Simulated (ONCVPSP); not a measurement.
## Scattering properties, ONCV potential for La (Z = 57)

- Element: lanthanum
- Generator: ONCVPSP 4.0.1
- Type: optimised norm-conserving Vanderbilt (ONCV)
- Functional: PBE
- Relativity: scalar-relativistic
- Frozen core: [Kr] 4d10
- Valence charge: 11
- Reference configuration: 5s2 5p6 5d1 6s1.5 6p0.5
- Partial waves: 5s+6s: rc 2.30 bohr, ncon 4, nbas 8, qcut 5.4 1/bohr, 2 projectors; 5p+6p: rc 2.50 bohr, ncon 4, nbas 7, qcut 4.4 1/bohr, 2 projectors; 5d: rc 3.15 bohr, ncon 4, nbas 7, qcut 4.6 1/bohr, 2 projectors, debl 1.4 Ha; f scattering state at 0.37 Ha: rc 2.75 bohr, ncon 4, nbas 7, qcut 3.6 1/bohr, 2 projectors, debl 1.1 Ha
- Local potential: polynomial inside 1.95 bohr (lpopt 5, dvloc0 1 Ha)
- Core correction: Teter function, fcfact 2.5, rcfact 1.65

In the f channel the program set the typed energies aside and used -0.180, 0.920 Ha.

The phase is arctan(r·R′/R) of the radial function R(r), unwrapped; energies in Ha, scanned from -3 to 5 Ha. A pole is an energy at which the radial function vanishes at the test radius. The pseudo phase is shifted by a multiple of π to meet the all-electron one at the reference energy, and phase errors are pseudo minus all-electron; the curves can meet again beyond the range given. Levels narrower than the energy grid can be missing from the lists of poles.

| channel | radius (bohr) | reference energy (Ha) | poles, all-electron | poles, pseudo | unbroken range about the reference energy with phases within 0.05 rad | phase error 1 Ha above the reference energy (rad) |
| --- | --- | --- | --- | --- | --- | --- |
| s | 2.33 | -0.15 | -1.11, 3.92 | -1.11, 3.81 | below 4.7 | -0.001 |
| p | 2.54 | -0.06 | -0.49, 3.67 | -0.49, 3.45 | below 4.1 | -0.004 |
| d | 3.20 | -0.13 | 0.19, 2.60 | 0.19, 2.58 | below 3.6 | -0.000 |
| f | 2.79 | -0.18 | -0.13, 1.89 | -0.13, 1.89 | below 2.7 | -0.000 |

Phases in the p channel:

| E (Ha) | all-electron | pseudo |
| --- | --- | --- |
| -2.98 | 1.339 | 1.339 |
| -2.54 | 1.301 | 1.301 |
| -2.10 | 1.235 | 1.235 |
| -1.66 | 1.079 | 1.079 |
| -1.22 | 0.231 | 0.230 |
| -0.78 | -1.362 | -1.362 |
| -0.34 | -1.634 | -1.634 |
| 0.10 | -1.784 | -1.784 |
| 0.54 | -1.994 | -1.995 |
| 0.98 | -2.644 | -2.650 |
| 1.42 | -3.985 | -3.995 |
| 1.86 | -4.402 | -4.410 |
| 2.30 | -4.545 | -4.553 |
| 2.74 | -4.620 | -4.629 |
| 3.18 | -4.670 | -4.683 |
| 3.62 | -4.708 | -4.731 |
| 4.06 | -4.744 | -4.789 |
| 4.50 | -4.781 | -4.905 |
| 4.94 | -4.829 | -5.930 |

The ONCVPSP run behind this took 8.3 s (wall time) on one thread (processor not recorded).
